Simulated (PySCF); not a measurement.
Finite-field polarisability of As⁻ (arsenic, charge -1)

[Ar] 3d10 4s2 4p4, high-spin 3P determinant. Calculation: PySCF 2.14, in aug-cc-pVDZ-DK (6s5p3d, 36 functions); scalar relativity by spin-free X2C-1e. Frozen: [Ar] 3d10. Energy changes in a uniform field (μhartree):

```
axis  F (au)        HF       MP2      CCSD   CCSD(T)
   x   0.002   -98.267  -100.793  -102.033  -102.836
   x   0.004  -393.323  -403.432  -408.412  -411.624
   y  0.0015   -99.947  -103.766  -109.231  -110.651
   y   0.003  -400.245  -414.862  -437.042  -442.607
```

By symmetry the remaining axis equals x.

(1) Derive α along x at CCSD(T) from the two fields.

(2) And the mean polarisability at each level?

The polarisability of an anion needs two sets of diffuse s and p functions; this basis lacks them, so these values show the method and not the converged property.

A double-zeta set is small for polarisabilities.

Answers

(1) With ΔE = −αF²/2 − γF⁴/24, α = −(16 ΔE(F) − ΔE(2F))/(6F²) = 51.41 bohr³.

(2) The components xx, yy, zz at CCSD(T) are 51.41, 98.36, 51.41, the third axis being equal by symmetry to one of the two computed. Means: HF 62.35, MP2 64.34, CCSD 66.36, CCSD(T) 67.06 bohr³.
